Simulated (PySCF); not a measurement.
Computed with PBE-D3(BJ)/def2-TZVP // r2SCAN-D4/def2-TZVP (PySCF 2.14.0). Gas-phase values, no solvent. One relaxed conformer stands for a flexible species; it need not be the lowest. Delta-SCF ions had no search for a lower state. Excitations are Tamm–Dancoff values on a coarser integration grid. The basis has no diffuse functions, so Rydberg states are missing or too high.

Reference species (SMILES): `COC=S` (C–O–C–S torsion 0°) (neutral, multiplicity 1).

| Quantity | Value |
|---|---|
| vertical ionisation energy (Delta-SCF) | 9.06 eV |
| T1 excitation (TDA) | 2.88 eV |
| HOMO | -5.53 eV |

Changed species: `C1OCS1`.

Task: Give the shifts of the vertical ionisation energy (Delta-SCF), T1 excitation (TDA) and HOMO.

Result: the vertical ionisation energy (Delta-SCF) drops by 0.41 eV, to 8.65 eV; the T1 excitation (TDA) rises by 0.67 eV, to 3.55 eV; the HOMO rises by 0.18 eV, to -5.35 eV.
